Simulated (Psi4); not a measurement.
Psi4 was given this input:
```
memory 2 GB

molecule {
0 1
  C    -0.01148162    0.02136311   -1.19190098
  C     0.00092956   -0.00172957    0.09649676
  H     0.00249612    0.94826436   -1.73006124
  H    -0.03614064   -0.88566416   -1.76255958
  O     0.01211961   -0.02255018    1.25813077
}

set basis 6-31g**
set freeze_core true
set mp2_type conv
set scf_type pk
set puream true
set d_convergence 1e-8

energy('ccsd(t)')
print_variables()
```

Task: Estimate the MP2 correlation energy that CCSD(T)/6-31G** (Psi4 1.11) returns for this input.

Result: -0.4282 Eh

Task: Predict the nuclear repulsion energy from CCSD(T)/6-31G**.

Result: 59.0017 Eh

Task: What is the computed number of basis functions (CCSD(T)/6-31G**)?

Result: 52
